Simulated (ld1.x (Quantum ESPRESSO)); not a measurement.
Building the PAW potential for phosphorus (LDA (PZ), scalar-relativistic).

P (Z = 15), PAW, made with ld1.x (Quantum ESPRESSO) 7.5 (LDA (PZ), scalar-relativistic). Core [Ne], reference 3s2 3p2.75 (charge +0.25). Waves: 3s (bound): rcut 0.80, rcutus 1.10 bohr; 3s channel at -0.4 Ry: rcut 0.80, rcutus 1.10 bohr; 3p (bound): rcut 0.95, rcutus 1.30 bohr; 3p channel at 0.35 Ry: rcut 0.95, rcutus 1.30 bohr. Local part: all-electron potential smoothed inside 1.30 bohr (lloc = -2). Core correction: a·sin(br)/r model core, default radius (ld1.x builds one for every PAW set, though the input has nlcc=.false.). Augmentation charge: BESSEL, radius 0.75 bohr.

All-electron outer shells of the reference configuration (LDA (PZ), scalar-relativistic, ld1.x):

| shell | level (eV) | outermost node (bohr) | outermost maximum (bohr) |
| --- | --- | --- | --- |
| 2p | -126.93 | – | 0.35 |
| 3s | -16.19 | 0.66 | 1.56 |
| 3p | -7.62 | 0.64 | 1.81 |

Is a potential produced?

No. ld1.x (Quantum ESPRESSO) 7.5 stopped with "new_paw_hamiltonian: negative rho": the spherical valence density built from the smooth waves and the augmentation charge turned negative at some radius.

Cost: the run behind this lasted 0.11 s of wall time on one thread (processor not recorded).
